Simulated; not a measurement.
def2 core potentials replace the inner electrons of Te. The geometry has C5v symmetry (within 0.05 Å) and had no frequency check at the DFT level, so a distortion to lower symmetry isn't ruled out.

Z-matrix (Å, degrees):
```
B
H 1 1.2000
B 1 1.7797 2 121.18
H 3 1.2006 1 123.58 2 0.00
B 3 1.7595 4 117.01 1 -142.05
H 5 1.1996 3 125.77 4 -2.11
B 5 1.7595 6 125.77 3 -77.64
H 7 1.2006 5 117.01 6 2.12
B 7 1.7594 8 117.01 5 75.91
H 9 1.1996 7 125.78 8 -2.12
B 9 1.7594 10 125.78 7 -77.65
H 11 1.2006 9 117.01 10 2.12
B 11 1.7595 12 117.01 9 75.91
H 13 1.1996 11 125.77 12 -2.12
B 13 1.7595 14 125.77 11 -77.64
H 15 1.2006 13 117.01 14 2.11
B 3 1.7596 4 117.01 5 -75.90
H 17 1.1996 3 125.77 4 2.11
B 17 1.7594 18 125.77 3 77.65
H 19 1.2006 17 117.01 18 -2.12
B 19 1.7594 20 117.01 17 -75.90
H 21 1.1996 19 125.77 20 2.12
Te 13 2.3013 14 108.33 11 141.18
```
Charge 0, multiplicity 1.

The numbers are results of frozen-core CCSD(T)/def2-SVPD // PBE0-D3(BJ)/def2-SVP, not measurements.

| Item | Result |
|---|---|
| HF energy | -544.76773 Ha |
| MP2 correlation energy | -1.27502 Ha |

Task: Estimate the CCSD correlation energy, the (T) correction, the total energy and the T1 diagnostic.

Result: 
```json
{
  "CCSD correlation energy": "-1.31971 Ha",
  "(T) correction": "-0.07434 Ha",
  "CCSD(T) total energy": "-546.16178 Ha",
  "T1 diagnostic": "0.010"
}
```
